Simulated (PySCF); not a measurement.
Intended: C$_{2}$H$_{3}$F$_{3}$Si, singlet, at a GFN2-xTB geometry, TPSS/6-31G in PySCF.

Here is a job for PySCF.
```python
from pyscf import gto, scf, dft

mol = gto.M(
    atom='''
C    -2.42964942    0.31265524   -0.42527370
C    -1.18973066    0.62929047   -0.77699086
Si    0.34516388   -0.02919981    0.04214430
F     1.30138063   -0.84636851   -0.92680907
F     1.28957514    1.09305988    0.64981174
F     0.05977453   -1.01525860    1.25165038
H    -2.63594221   -0.36823804    0.38403199
H    -3.28840563    0.72207772   -0.93282247
H    -1.04823881    1.32038863   -1.59951968
''',
    basis='6-31g',
    verbose=3,
)

mf = dft.RKS(mol)
mf.xc = ',tpss'
mf.kernel()
```

Output, abridged:

```
converged SCF energy = -605.905797120117
```

Problem. Diagnose this run.

Solution. A comma was put ahead of the name, which keeps the correlation part alone. The run ends without an error, but with the wrong result: -605.90580 Eh against -667.07860 Eh for the correct input (61.17 Eh). Signs: functional in use ,tpss in place of tpss. Mend: 'tpss'.
```diff
 mf = dft.RKS(mol)
-mf.xc = ',tpss'
+mf.xc = 'tpss'
 mf.kernel()
```
